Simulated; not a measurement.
Input and output for CH8BNSSi.

```yaml
crystal:
  periodic: [false, false, false]
  atoms:
    - {symbol: B, position_ang: [-0.969649, 1.092727, 1.407778]}
    - {symbol: C, position_ang: [-0.579316, 1.821963, 0.092650]}
    - {symbol: S, position_ang: [0.874327, 0.763537, 0.543805]}
    - {symbol: Si, position_ang: [0.239986, -1.149569, -0.288201]}
    - {symbol: N, position_ang: [1.360639, -1.860014, -1.358204]}
    - {symbol: H, position_ang: [-0.817591, 1.627993, 2.465718]}
    - {symbol: H, position_ang: [-1.621924, 0.084633, 1.331326]}
    - {symbol: H, position_ang: [-0.988756, 1.528820, -0.870094]}
    - {symbol: H, position_ang: [-0.245402, 2.855955, 0.110273]}
    - {symbol: H, position_ang: [-1.016172, -0.834222, -1.004582]}
    - {symbol: H, position_ang: [0.085805, -2.085310, 0.845450]}
    - {symbol: H, position_ang: [1.586891, -1.446656, -2.247855]}
    - {symbol: H, position_ang: [2.111562, -2.434558, -1.013363]}
basis:
  gaussian: {orbitals: pcseg-2}
total_charge: -1
magnetization: {spin_polarized: true, initial_magnetization: 1}
hamiltonian: {xc: {name: CAM-B3LYP}}
```

```sh
$ dft run in.yaml --threads 4 --pin off --events-out ev --progress --plain --max-ram 10444MiB
```

Output, abridged:

```
Functional definition: CAM-B3LYP
1444 factors; their error is unknown
385 factors; integrals over basis functions are off by at most 1.1e-5 eV
mean field evaluation 1: about -22040.5445 eV, gradient 4.0e1 eV
mean field evaluation 2: about -22038.0565 eV, gradient 4.6e1 eV
mean field evaluation 4: about -22047.4191 eV, gradient 1.1e0 eV
mean field evaluation 8: about -22047.4621 eV, gradient 2.7e-1 eV
mean field evaluation 16: about -22047.5092 eV, gradient 1.3e-2 eV
mean field evaluation 32: about -22047.5093 eV, gradient 3.7e-5 eV
mean field -22047.50927294 eV, -810.2310214421 hartree, gradient 5.9e-6 eV, S^2 0.751292; 6 other end points of the search recorded, 0 dependent functions left out
reference -22047.50942732 eV, -810.2310271154 hartree; 29, 28 occupied and 241, 242 virtual orbitals, 1444 factors
Total energy: -22047.50942732 eV, -810.2310271154 hartree
```

Run time 14 s (4 threads of an Intel Xeon Platinum 8488C on a shared host); peak host memory 1.1 GiB.
